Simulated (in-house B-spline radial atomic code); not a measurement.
Ionisation energies along the 33-electron series, configuration 1s2 2s2 2p6 3s2 3p6 3d10 4s2 4p1/2(2) 4p3/2(1), as differences of self-consistent energies. Dirac energy differences include first-order Breit, QED and recoil terms. NIST's values go from ground level to ground level; the uncertainty of those that are theory runs from under 0.1 % in few-electron ions to several per cent in heavy many-electron ones. Computed with an all-electron radial atomic-structure program (B-spline basis): Dirac-Hartree-Fock, jj configuration that fills j = l - 1/2 first, finite nuclei.

A number in brackets counts the electrons of a j subshell.

```json
{"ion": "Bk64+", "configuration after": "[Ar] 3d10 4s2 4p1/2(2)", "ionisation energy (eV)": "4444.5", "IE/(q+1)² (eV)": "1.052", "-ε less Coulomb ΔSCF (eV)": "0.47881", "Breit and QED recoil part (eV)": "-5.244", "tabulated value (eV)": "4445", "tabulated kind": "tabulated theory", "computed minus tabulated (eV)": "0"}
{"ion": "Cf65+", "configuration after": "[Ar] 3d10 4s2 4p1/2(2)", "ionisation energy (eV)": "?", "IE/(q+1)² (eV)": "?", "-ε less Coulomb ΔSCF (eV)": "?", "Breit and QED recoil part (eV)": "?", "tabulated value (eV)": "?", "tabulated kind": "tabulated theory", "computed minus tabulated (eV)": "?"}
{"ion": "Es66+", "configuration after": "[Ar] 3d10 4s2 4p1/2(2)", "ionisation energy (eV)": "4705.1", "IE/(q+1)² (eV)": "1.0481", "-ε less Coulomb ΔSCF (eV)": "0.48239", "Breit and QED recoil part (eV)": "-5.6852", "tabulated value (eV)": "4700", "tabulated kind": "tabulated theory", "computed minus tabulated (eV)": "5"}
{"ion": "Fm67+", "configuration after": "[Ar] 3d10 4s2 4p1/2(2)", "ionisation energy (eV)": "4838.3", "IE/(q+1)² (eV)": "1.0463", "-ε less Coulomb ΔSCF (eV)": "0.4842", "Breit and QED recoil part (eV)": "-5.915", "tabulated value (eV)": "4840", "tabulated kind": "tabulated theory", "computed minus tabulated (eV)": "-2"}
{"ion": "Md68+", "configuration after": "[Ar] 3d10 4s2 4p1/2(2)", "ionisation energy (eV)": "4973.5", "IE/(q+1)² (eV)": "1.0446", "-ε less Coulomb ΔSCF (eV)": "0.48601", "Breit and QED recoil part (eV)": "-6.1511", "tabulated value (eV)": "4970", "tabulated kind": "tabulated theory", "computed minus tabulated (eV)": "3"}
{"ion": "No69+", "configuration after": "[Ar] 3d10 4s2 4p1/2(2)", "ionisation energy (eV)": "?", "IE/(q+1)² (eV)": "?", "-ε less Coulomb ΔSCF (eV)": "?", "Breit and QED recoil part (eV)": "?", "tabulated value (eV)": "?", "tabulated kind": "tabulated theory", "computed minus tabulated (eV)": "?"}
{"ion": "Lr70+", "configuration after": "[Ar] 3d10 4s2 4p1/2(2)", "ionisation energy (eV)": "?", "IE/(q+1)² (eV)": "?", "-ε less Coulomb ΔSCF (eV)": "?", "Breit and QED recoil part (eV)": "?", "tabulated value (eV)": "?", "tabulated kind": "tabulated theory", "computed minus tabulated (eV)": "?"}
{"ion": "Rf71+", "configuration after": "[Ar] 3d10 4s2 4p1/2(2)", "ionisation energy (eV)": "5390.8", "IE/(q+1)² (eV)": "1.0399", "-ε less Coulomb ΔSCF (eV)": "0.49149", "Breit and QED recoil part (eV)": "-6.8981", "tabulated value (eV)": "5390", "tabulated kind": "tabulated theory", "computed minus tabulated (eV)": "1"}
{"ion": "Db72+", "configuration after": "[Ar] 3d10 4s2 4p1/2(2)", "ionisation energy (eV)": "5533.9", "IE/(q+1)² (eV)": "1.0385", "-ε less Coulomb ΔSCF (eV)": "0.49334", "Breit and QED recoil part (eV)": "-7.1604", "tabulated value (eV)": "5530", "tabulated kind": "tabulated theory", "computed minus tabulated (eV)": "4"}
{"ion": "Sg73+", "configuration after": "[Ar] 3d10 4s2 4p1/2(2)", "ionisation energy (eV)": "5679.0", "IE/(q+1)² (eV)": "1.0371", "-ε less Coulomb ΔSCF (eV)": "0.49518", "Breit and QED recoil part (eV)": "-7.4295", "tabulated value (eV)": "5680", "tabulated kind": "tabulated theory", "computed minus tabulated (eV)": "-1"}
{"ion": "Bh74+", "configuration after": "[Ar] 3d10 4s2 4p1/2(2)", "ionisation energy (eV)": "5826.1", "IE/(q+1)² (eV)": "1.0357", "-ε less Coulomb ΔSCF (eV)": "0.49703", "Breit and QED recoil part (eV)": "-7.7056", "tabulated value (eV)": "5830", "tabulated kind": "tabulated theory", "computed minus tabulated (eV)": "-4"}
```

Fill in the row of Cf65+.

ionisation energy (eV): 4573.8; IE/(q+1)² (eV): 1.05; -ε less Coulomb ΔSCF (eV): 0.4806; Breit and QED recoil part (eV): -5.4616; tabulated value (eV): 4570; computed minus tabulated (eV): 4.

Fill in the row of No69+.

ionisation energy (eV): 5110.6; IE/(q+1)² (eV): 1.043; -ε less Coulomb ΔSCF (eV): 0.48783; Breit and QED recoil part (eV): -6.3936; tabulated value (eV): 5110; computed minus tabulated (eV): 1.

Fill in the row of Lr70+.

ionisation energy (eV): 5249.7; IE/(q+1)² (eV): 1.0414; -ε less Coulomb ΔSCF (eV): 0.48966; Breit and QED recoil part (eV): -6.6425; tabulated value (eV): 5250; computed minus tabulated (eV): 0.

Cost: 22 timed runs behind this took 0.28 to 0.52 s of wall time each (median 0.43 s), on one thread (processor not recorded).
